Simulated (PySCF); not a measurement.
BFBr2, SMILES FB(Br)Br. Atoms are numbered in the order given.

```xyz
4

B      0.0000     0.0000    -0.6333
F      0.0000     0.0000    -1.9455
Br     0.0000    -1.6720     0.2954
Br     0.0000     1.6720     0.2954
```

The structure is a stationary point at B3LYP-D3(BJ)/def2-SVP.

Level of theory: PBE/def2-TZVPD in PySCF.

Mulliken values depend strongly on the basis, most of all with diffuse functions as here. Atomic charges (e):

```json
[
 {"atom": "B1", "Mulliken": "0.51", "IAO": "0.24", "meta-Löwdin": "[?]"},
 {"atom": "F2", "Mulliken": "-0.16", "IAO": "-0.26", "meta-Löwdin": "[?]"},
 {"atom": "Br3", "Mulliken": "-0.17", "IAO": "0.01", "meta-Löwdin": "[?]"},
 {"atom": "Br4", "Mulliken": "-0.17", "IAO": "0.01", "meta-Löwdin": "[?]"}
]
```

Problem. Complete the blanks. (The exact figures need the calculation; the answer reports its results.)

Solution. 
- B1, meta-Löwdin: 0.28
- F2, meta-Löwdin: -0.23
- Br3, meta-Löwdin: -0.03
- Br4, meta-Löwdin: -0.03
